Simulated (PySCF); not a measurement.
C₅H₇NSe.
SMILES: `c1[se]nc(c1)CC`

Jobs on this species (14 atoms, 78 electrons) with PySCF (density fitting). Hardware of each: Arm Neoverse V1, one thread, shared host. Other jobs ran on the host; a repeat could differ by tens of per cent or more. Peak memory is the resident size of the whole Python process, interpreter and libraries included.

| level and settings | work | basis functions | SCF cycles | wall time | peak memory |
| --- | --- | --- | --- | --- | --- |
| PBE0/pcSseg-1, IEF-PCM chloroform, grid level 1, start guess vsap | shieldings, ring-centre shieldings | 178 | ? | ? | ? |
| BP86/STO-3G | 1 singlet by full TDDFT, polarisability | 55 | ? | ? | ? |
| B3LYP/pcJ-1 | spin–spin couplings from 13 perturbed nuclei, spin–dipole term for 1 of them | 273 | 14 | 2.6 min | 1.1 GiB |
| PBE0/3-21G, start guess sap | shieldings, ring-centre shieldings | 90 | 17 | 9.4 s | 0.55 GiB |
| PBE0/pcSseg-1 | shieldings, ring-centre shieldings, charges and field gradients | 178 | 13 | 24 s | 0.75 GiB |
| BHandHLYP/pcSseg-0 | shieldings, ring-centre shieldings | 93 | 13 | 8.3 s | 0.56 GiB |
| PBE0/def2-SVPD | 6 singlets by full TDDFT, 2 Tamm–Dancoff triplets, polarisability | 217 | 12 | 36 s | 0.84 GiB |

**Question.** Fill in the missing figures.

**Answer.** 
- PBE0/pcSseg-1, IEF-PCM chloroform, grid level 1, start guess vsap; shieldings, ring-centre shieldings: 18 s, 0.92 GiB, 15 SCF cycles
- BP86/STO-3G; 1 singlet by full TDDFT, polarisability: 8.3 s, 0.56 GiB, 14 SCF cycles

**Question.** What do all jobs in the table cost together?

**Answer.** About 4.3 min; the longest takes about 60 % of that, and about 19 times as long as the shortest.
